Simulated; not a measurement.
Program: an electronic-structure code. Geometries: PBE0-D4/def2-TZVP. ΔE: electronic, gas phase. CCSD(T)/CBS adds triple-zeta CCSD(T) − MP2 to the extrapolated MP2 energy (def2 sets, frozen cores). DFT in def2-TZVPP. B3LYP here is the variant with VWN-RPA as its local correlation; programs differ in this. HSE06 is defined as in plane-wave codes. def2 core potentials past Kr. For Ge, Sn outer-core shells are correlated without core-valence functions, which leaves a few kJ/mol of doubt a bond. Scalar relativity is left out up to krypton.

Consider the formal exchange of groups at the Sn–Ge bond: `[F][Sn]([F])([F])[GeH3]` + `C=NC#N` → `N#[C][Sn]([F])([F])[F]` + `C=[N][GeH3]`.

`[F][Sn]([F])([F])[GeH3]`:

Z-matrix (Å, degrees):
```
Sn
F 1 1.903
F 1 1.903 2 103.4
F 1 1.903 2 103.4 3 107.5
Ge 1 2.595 2 115.0 3 -126.2
H 5 1.528 1 106.4 2 60.4
H 5 1.528 1 106.4 2 -59.6
H 5 1.528 1 106.4 2 -179.6
```

`C=NC#N`:

Cartesian coordinates in Å:
```
C 0.152 -0.731 -0.584
N -0.432 -0.334 0.470
C -0.288 0.928 0.880
N -0.229 1.995 1.318
H 0.787 -0.092 -1.201
H 0.010 -1.766 -0.884
```

`N#[C][Sn]([F])([F])[F]`:

Cartesian coordinates in Å:
```
N 0.578 -2.363 1.120
C 0.328 -1.349 0.636
Sn -0.116 0.476 -0.226
F 1.372 1.187 -1.126
F -0.649 1.729 1.069
F -1.513 0.320 -1.473
```

`C=[N][GeH3]`:

```xyz
8

C     0.710   -1.197    0.634
N    -0.056   -0.907   -0.321
Ge   -0.588    0.862   -0.559
H     1.109   -0.477    1.367
H     1.026   -2.237    0.778
H     0.040    1.759    0.532
H    -2.120    0.897   -0.476
H    -0.122    1.299   -1.955
```

```tsv
level	ΔE (kcal/mol)	difference from CCSD(T)/CBS
LDA (SPW92)	22.8	13.7
PBE-D4	18.8	9.7
revPBE-D4	16.9	7.8
BLYP-D4	16.8	7.7
r2SCAN-D4	16.0	6.9
B97M-V	12.1	3.0
PBE0-D4	16.7	7.6
B3LYP-D4	15.8	6.7
r2SCAN0-D4	15.2	6.1
HSE06-D4	16.8	7.7
BHLYP-D4	13.5	4.4
CAM-B3LYP-D4	13.7	4.6
ωB97X-V	11.2	2.1
ωB97M-V	11.1	2.0
PBE-QIDH	11.7	2.6
PBE	19.0	9.9
revPBE	17.9	8.8
BLYP	17.5	8.4
r2SCAN	16.0	6.9
PBE0	16.9	7.8
B3LYP	16.2	7.1
r2SCANh	15.7	6.6
r2SCAN0	15.2	6.1
HSE06	16.9	7.8
BHLYP	13.5	4.4
CAM-B3LYP	13.8	4.7
LC-ωPBE	12.3	3.2
RPA@PBE/def2-TZVPP	4.8	-4.3
HF/def2-SVP	13.5	4.4
CCSD/def2-SVP	10.7	1.6
CCSD(T)/def2-SVP	10.9	1.8
HF/def2-TZVPP	7.6	-1.5
MP2/def2-TZVPP	7.1	-2.0
SCS-MP2/def2-TZVPP	5.7	-3.4
CCSD(T)/def2-TZVPP	7.0	-2.1
MP2/def2-QZVPP	8.2	-0.9
SCS-MP2/def2-QZVPP	6.6	-2.5
HF/CBS(def2)	7.4	-1.7
MP2/CBS(def2)	9.2	0.1
CCSD/CBS(def2)	9.1	0.0
CCSD(T)/CBS	9.1	0
```

Largest T1 diagnostic among the species: 0.016.

From r2SCAN to r2SCAN0 (25 % exact exchange), in def2-TZVPP and without D4, ΔE moves by −0.8 kcal/mol. At CCSD(T), def2-SVP lies +1.8 kcal/mol from the extrapolated value and def2-TZVPP −2.1 kcal/mol. Leaving LDA and LC-ωPBE aside and taking each functional with its dispersion term where it has one, the values spread over 7.7 kcal/mol, from ωB97M-V to PBE-D4. LDA lies +3.8 kcal/mol from PBE without D4.

CCSD(T)/CBS has its own doubt, a few kJ/mol and more with outer-core shells, so smaller differences from it don't rank the levels.

Wall-clock times of runs on species here (6 to 8 atoms): revPBE-D4/def2-TZVPP single point (4 runs), 1.1 to 1.9 s each; PBE0-D4/def2-TZVPP single point (4 runs), 1.5 to 2.9 s each; r2SCAN-D4/def2-TZVPP single point (4 runs), 2.8 to 4.1 s each; CCSD(T)/def2-SVP single point (4 runs), 1.2 to 8.5 s each; MP2/def2-QZVPP single point (3 runs), 9 to 19 s each; PBE0-D4/def2-TZVP vibrational analysis (4 runs), 42 s to 1.8 min each. They ran on 2 to 4 threads of various Arm Neoverse and Intel Xeon processors (where recorded). Some hosts were shared, and the program was a development build.
